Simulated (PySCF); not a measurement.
Substituent chemical shifts

Parent skeleton `[CH3:1][N:2]([CH3:3])[SiH2:4][N:5]([CH3:6])[CH3:7]`; one hydrogen on atom 1 is replaced by X. Hydrogens on one atom are averaged.

A single conformation, fast rotation and ring inversion assumed for equivalent nuclei, non-relativistic, no solvent. PBE0-D3(BJ)/def2-SVP structure; PBE0/pcSseg-1 with gauge-including orbitals; PySCF.

References, each an isolated molecule treated in the same way: 13C (σref 184.41), 29Si (σref 351.99), 1H (σref 31.27) vs TMS; NH3 for 15N (σref 265.67).

Parent (X = H): C1 37.7, N2 26.9, C3 37.7, Si4 -20.0, N5 26.9, C6/C7 37.7, H(C1) 2.47, H(C3) 2.47, H(Si4) 4.67 ppm. Effects are Δδ = δ(X) − δ(H), positive for deshielding.

Task: Give Δδ (ppm) for X = CH=NMe, BMe2, BH2, cPr, isopropenyl.

Result: 
```tsv
X	SMILES	C1	N2	C3	Si4	N5	C6/C7	H(C1)	H(C3)	H(Si4)
CH=NMe	C/N=C/CN(C)[SiH2]N(C)C	+16.9	+8.2	-0.7	-0.1	+0.5	+0.2	+0.83	+0.04	+0.16
BMe2	CB(C)CN(C)[SiH2]N(C)C	+20.2	+4.5	-2.0	-1.9	+1.0	-0.1	+0.53	-0.10	+0.09
BH2	BCN(C)[SiH2]N(C)C	+22.1	+6.6	-1.9	-1.8	+0.9	+0.1	+0.96	+0.06	+0.05
cPr	CN(C)[SiH2]N(C)CC1CC1	+21.8	+19.5	-3.2	-1.0	-1.1	+0.0	+0.16	+0.07	+0.10
isopropenyl	C=C(C)CN(C)[SiH2]N(C)C	+19.4	+12.6	-4.1	+1.3	+1.2	+1.8	+0.70	-0.17	+0.01
```

Task: Which position responds most, and to which substituents?

Result: N2: from +4.5 ppm with BMe2 to +19.5 ppm with cPr.

Experimental scales use liquid or dissolved standards, which lie at an offset from isolated NH3 (liquid NH3: subtract about 20 ppm). Unscaled 15N shifts of sp2 nitrogen come out 20 to 40 ppm too high even then.

Run times: 6 timed runs behind this (PBE0/pcSseg-1 NMR shielding; inputs of 21 to 29 atoms) needed 34 to 95 s of wall time each (median 68 s), on one thread of Arm Neoverse V1 or Arm Neoverse V2 (where recorded). Some hosts were shared with other jobs.
